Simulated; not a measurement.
Reactions of C2H7AlSn, SMILES `C=[C]([AlH2])[SnH3]`.

Gas-phase electronic energies from the program, PBE0-D4/def2-TZVP geometries. CCSD(T)/CBS is the MP2 limit (def2-TZVPP, def2-QZVPP) plus CCSD(T) − MP2 in def2-TZVPP, frozen cores. This one scheme is used for every species. DFT in def2-TZVPP. Elements past krypton have def2 core potentials. For Sn outer-core shells are correlated without core-valence functions, which leaves a few kJ/mol of doubt a bond. Each species was taken in one conformer, which may not be the lowest. Close contacts that the SMILES don't draw, and that count in the energies: Cl···Al 2.53 Å in `[AlH2][SiH2][SiH2]Cl`; Al···F 1.99 Å in `[F][Al]([F])[S][AlH2]`.

```json
{"reaction": "`C=[C]([AlH2])[SnH3]` + `C[SiH2]N` → `C[SiH2][NH][SnH3]` + `C=[CH][AlH2]`", "CCSD(T)/CBS(def2) (eV)": "?"}
{"reaction": "`C=[C]([AlH2])[SnH3]` + `CC(C)N` → `CC(C)[NH][AlH2]` + `C=[CH][SnH3]`", "CCSD(T)/CBS(def2) (eV)": "-0.86"}
{"reaction": "`C=[C]([AlH2])[SnH3]` + `C=C=N` → `C=C=[N][AlH2]` + `C=[CH][SnH3]`", "CCSD(T)/CBS(def2) (eV)": "-1.10"}
{"reaction": "`C=[C]([AlH2])[SnH3]` + `[SiH3][SiH2]Cl` → `[AlH2][SiH2][SiH2]Cl` + `C=[CH][SnH3]`", "CCSD(T)/CBS(def2) (eV)": "-0.21"}
{"reaction": "`C=[C]([AlH2])[SnH3]` + `CBF` → `C[B](F)[SnH3]` + `C=[CH][AlH2]`", "CCSD(T)/CBS(def2) (eV)": "?"}
{"reaction": "`C=[C]([AlH2])[SnH3]` + `[SnH4]` → `[SnH3][SnH3]` + `C=[CH][AlH2]`", "CCSD(T)/CBS(def2) (eV)": "-0.85"}
{"reaction": "`C=[C]([AlH2])[SnH3]` + `[F][Al]([F])[SH]` → `[F][Al]([F])[S][AlH2]` + `C=[CH][SnH3]`", "CCSD(T)/CBS(def2) (eV)": "-1.38"}
{"reaction": "`C=[C]([AlH2])[SnH3]` + `NC(F)[SiH2]O` → `N[CH](F)[SnH3]` + `C=[C]([AlH2])[SiH2]O`", "CCSD(T)/CBS(def2) (eV)": "?"}
{"reaction": "`C=[C]([AlH2])[SnH3]` + `C#CC(O)Cl` → `C#C[CH](Cl)[SnH3]` + `C=[C](O)[AlH2]`", "CCSD(T)/CBS(def2) (eV)": "-0.03"}
{"reaction": "`C=[C]([AlH2])[SnH3]` + `BO` → `C=[C]([AlH2])BO` + `[SnH4]`", "CCSD(T)/CBS(def2) (eV)": "-0.24"}
```

(1) Fill in the missing values. (Estimate.)

Largest T1 diagnostic: 0.015, for `C=C=[N][AlH2]`.

Results:

(1) The program gave: `C=[C]([AlH2])[SnH3]` + `C[SiH2]N` → `C[SiH2][NH][SnH3]` + `C=[CH][AlH2]`: -0.19 eV; `C=[C]([AlH2])[SnH3]` + `CBF` → `C[B](F)[SnH3]` + `C=[CH][AlH2]`: +0.04 eV; `C=[C]([AlH2])[SnH3]` + `NC(F)[SiH2]O` → `N[CH](F)[SnH3]` + `C=[C]([AlH2])[SiH2]O`: -0.08 eV.

Wall times of runs on species here (5 to 15 atoms): PBE0-D4/def2-TZVPP single point (25 runs), 0.6 to 5.5 s each on 2 to 4 threads; MP2/def2-QZVPP single point (21 runs), 4.8 to 48 s each on 2 to 4 threads; PBE0-D4/def2-TZVP relaxation (25 runs), 2.6 s to 2.8 min each on 2 to 4 threads; CCSD(T)/def2-QZVPP single point (4 runs), 3.9 to 54 s each on 2 to 4 threads, plus one NVIDIA H100 GPU for 2 of the runs; CCSD(T)/def2-TZVPP single point (25 runs), 2.5 s to 17 min each on 2 to 4 threads; PBE0-D4/def2-TZVP vibrational analysis (19 runs), 13 s to 4.3 min each on 2 to 4 threads. They ran on various AMD EPYC, Arm Neoverse and Intel Xeon processors (where recorded). Some hosts and some GPUs were shared, and the program was a development build.
